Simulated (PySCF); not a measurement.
# Spinor energies of Fr⁴²⁺ (francium, charge +42)

Start: [Kr] 4d9; 4d3/2 filled at m_j = -1/2, +1/2, +3/2; 4d5/2 filled at m_j = -5/2, -3/2, -1/2, +1/2, +3/2, +5/2. Calculated with PySCF 2.14 in an even-tempered Gaussian basis (16 s from 5.3 bohr⁻², ratio 2.8; 14 p from 6.9 bohr⁻², ratio 2.8; 9 d from 6.9 bohr⁻², ratio 2.8; 3 f from 31 bohr⁻², ratio 3): generalised Hartree-Fock with the X2C-1e Hamiltonian and a Gaussian nucleus; one run each with spin-orbit coupling (SO) screened by Boettger's factors, then bare. This is a chosen level, not necessarily the ground level.

| spinor shell | electrons | ε, screened SO (eV) | ε, bare SO (eV) | weight of nominal j (bare SO) | rms radius, bare SO (bohr) |
| --- | --- | --- | --- | --- | --- |
| 1s1/2 | 2 | -103537.1 | -103534.1 | 1.000 | 0.0166 |
| 2s1/2 | 2 | -20623.9 | -20622.9 | 1.000 | 0.0673 |
| 2p1/2 | 2 | -19894.2 | -19958.6 | 1.000 | 0.0564 |
| 2p3/2 | 4 | -16983.7 | -16966.2 | 1.000 | 0.0656 |
| 3s1/2 | 2 | -6539.8 | -6539.5 | 1.000 | 0.170 |
| 3p1/2 | 2 | -6213.2 | -6227.9 | 1.000 | 0.162 |
| 3p3/2 | 4 | -5533.2 | -5529.1 | 1.000 | 0.179 |
| 3d3/2 | 4 | -5015.7 | -5027.3 | 1.000 | 0.155 |
| 3d5/2 | 6 | -4876.1 | -4869.0 | 1.000 | 0.160 |
| 4s1/2 | 2 | -2815.7 | -2815.6 | 1.000 | 0.352 |
| 4p1/2 | 2 | -2663.6 | -2668.2 | 1.000 | 0.351 |
| 4p3/2 | 4 | -2455.5 | -2454.2 | 1.000 | 0.385 |
| 4d3/2 | 3 | -2228.2 | -2231.7 | 0.999 | 0.368 |
| 4d5/2 | 6 | -2185.9 | -2183.8 | 1.000 | 0.378 |

```
   quantity   screened SO       bare SO
E (hartree)  -23193.64089  -23196.77746
        M_J           3/2           3/2
       ⟨J²⟩         3.750         3.750
       ⟨L²⟩         6.177         6.189
       ⟨S²⟩         0.927         0.938
```

Each row is a mean over spinors that exchange with the open shell spreads, by up to 15.687 eV (4p1/2).

Breit and QED terms are absent; they matter most for the inner s and p1/2 levels.

Densities and radii are taken from the X2C orbitals without a picture-change correction, which distorts them close to the nucleus.
